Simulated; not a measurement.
Reactions of C$_{2}$H$_{7}$NO$_{2}$Si, SMILES `OCC(O)=N[SiH3]`.

Calculated with an electronic-structure code (gas phase, PBE0-D4/def2-TZVP geometries, no zero-point term in ΔE). CCSD(T)/CBS is the MP2 limit (def2-TZVPP, def2-QZVPP) plus CCSD(T) − MP2 in def2-TZVPP, frozen cores. This one scheme is used for every species. Double bonds are as drawn, so ΔE can hold a change between cis and trans. DFT in def2-TZVPP. Elements past krypton have def2 core potentials. For In, Se outer-core shells are correlated without core-valence functions, which leaves a few kJ/mol of doubt a bond. Scalar relativity is left out up to krypton. Each species was taken in one conformer, which may not be the lowest.

```
                                                                          reaction  B2PLYP (kJ/mol)  PBE-D4 (kJ/mol)  r2SCAN-D4 (kJ/mol)
                      `OC/C(O)=N\[SiH3]` + `CC[SeH]` → `CC[Se][SiH3]` + `N=C(O)CO`               -7              -14                  -9
`OC/C(O)=N\[SiH3]` + `[OH][In]([OH])[SH]` → `[OH][In]([SH])[O][SiH3]` + `N=C(O)CO`              -56              -42                 -50
`OC/C(O)=N\[SiH3]` + `[NH2][Al]([OH])[F]` → `[NH2][Al]([F])[O][SiH3]` + `N=C(O)CO`              -67              -51                 -60
                   `OC/C(O)=N\[SiH3]` + `O[SiH2]F` → `F[SiH2]O[SiH3]` + `N=C(O)CO`              -56              -41                 -48
    `OC/C(O)=N\[SiH3]` + `[SiH3]B1C[SiH2]1` → `[SiH3]B1C[SiH]1[SiH3]` + `N=C(O)CO`               40               22                  34
            `OC/C(O)=N\[SiH3]` + `O[SiH2][SeH]` → `O[SiH2][Se][SiH3]` + `N=C(O)CO`              -13              -20                 -15
                                 `OC/C(O)=N\[SiH3]` + H₂S → `OCS` + `O/C=N/[SiH3]`               29               31                  36
```

Question: Give the CCSD(T)/CBS values in the same order. (An estimate is asked.)

Answer: the program gave: -13, -58, -64, -55, 35, -20, 34 kJ/mol.

Largest T1 diagnostic: 0.016, for `[OH][In]([OH])[SH]`.

Wall-clock times of runs on species here (3 to 14 atoms): PBE-D4/def2-TZVPP single point (17 runs), 0.2 to 7 s each on 2 to 4 threads, plus one NVIDIA H100 GPU for one of the runs; PBE0-D4/def2-TZVP vibrational analysis (13 runs), 2.9 s to 3.2 min each on 2 to 4 threads. They ran on various AMD EPYC, Arm Neoverse and Intel Xeon processors (where recorded). Some hosts and some GPUs were shared, so the times are rough. The program was a development build.
